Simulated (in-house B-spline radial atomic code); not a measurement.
## Solving the quasi-particle equation for 6p up of Th7+

Configuration [Xe] 4f14 5d10 6s2 6p3, highest spin, start Hartree-Fock; correlation leaves out the 5 deepest shells. Computed with a B-spline radial code for spherical atoms: all electrons, scalar-relativistic (spin-free one-electron X2C), finite nucleus, each spin shell either full or empty, empty states to l = 9 with an (l + 1/2)⁻⁴ tail; G0W0 by contour deformation at full frequency.

Spin-orbit coupling, left out, splits p levels strongly here.

Spin-orbit coupling splits this shell strongly; the level is its average.

At the mean-field level ε = -100.315 eV the matrix elements are Σx = -28.509 eV, v_xc = -28.509 eV and Σc(ε) = -1.003 eV, and the slope of the correlation self-energy is dΣc/dω = -0.0249. The quasi-particle energy solves E = ε + Σx − v_xc + Σc(E).

Question: What does the linearised equation give?

Answer: Z = 1/(1 − dΣc/dω) = 1/1.0249 = 0.9757. The first-order shift is Σx − v_xc + Σc(ε) = -28.509 − (-28.509) + (-1.003) = -1.003 eV, so E ≈ ε + Z × shift = -100.315 + 0.9757 × (-1.003) = -101.294 eV.

Question: How does that compare with the full solution and with static screening?

Answer: Solving the equation at full frequency dependence gives E = -101.294 eV, where Σc = -0.979 eV and the weight is 0.976; the linearised value is off by 0 meV. Leaving Z out would give -101.318 eV. Static COHSEX puts -2.685 eV in place of Σc and gives -103.000 eV, 1.71 eV deeper.

The run behind this took 10 s of wall time on one thread of Arm Neoverse N1. The host was shared, so the time is rough.
